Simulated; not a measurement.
The mendelevium ion Md2+, configuration [Rn] 5f12 7s1 (not the ground configuration). Method: scalar-relativistic Kohn-Sham, PBEsol, spin-unpolarised, spherical densities, point nucleus; computed with a radial shooting solver on a logarithmic mesh with Libxc functionals.

Normalised radial functions P(r) = r R(r), r in bohr:

```
   r/bohr * 5p, o 5f (the largest magnitude, 1.52, reaches the edge; | marks zero, & curves that meet)
 0.002779                             o*
 0.003827                             o*
 0.005228                             o *
 0.007142                             o  *
 0.009757                             o   *
  0.01333                             o     *
  0.01836                             o      *
  0.02508                             o       *
  0.03426                             o      *
   0.0468                             |o *
  0.06394                        *    | o
  0.08735                  *          |   o
   0.1203                     *       |      o
   0.1643                             |   *    o
   0.2245                             |         o     *
   0.3067                             |    o   *
    0.419                *       o    |
   0.5725  *           o              |
   0.7884         *o                  |
    1.077             o       *       |
    1.471                  o        * |
     2.01                       o     *
    2.746                           o *
    3.752                            o*
    5.167                             &
    7.058                             &
    9.643                             &
```

5p: eigenvalue -314.55 eV, 3 radial nodes at r = 0.0526, 0.150, 0.351 bohr, <r> = 0.632 bohr, 90 % of the charge inside 0.896 bohr. 5f: eigenvalue -26.741 eV, 1 radial node at r = 0.363 bohr, <r> = 1.04 bohr, 90 % of the charge inside 1.65 bohr.

Cost: the run behind this took 0.2 s of wall time on one thread of Arm Neoverse V2. The host was shared with other jobs.
